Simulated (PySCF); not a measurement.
Removing the step error of a finite difference

System: H₂BiF (SMILES [F][BiH2]), singlet, at a GFN2-xTB geometry (such geometries of metal compounds can be far from the true shape) (core potentials on Bi). Level: HF/def2-SVP, polarisability in PySCF. Sums are taken with unrounded values, so a last digit can differ.

Second differences of the energy in a field along z gave a polarisability along z of 35.947 bohr³ at step 0.02 and 36.072 bohr³ at step 0.05 (atomic units).

**Question.** Extrapolate to zero step.

**Answer.** The leading error of a symmetric difference goes as h², so A(h) = A0 + c h². Then c = (36.072 - (35.947))/(0.05² - 0.02²) = 59.8 (atomic units) and A0 = 35.947 - c × 0.02² = 35.923 bohr³. The analytic value from the same program and level is 35.922 bohr³: the smaller step missed it by 0.025, the extrapolation by 0.001.
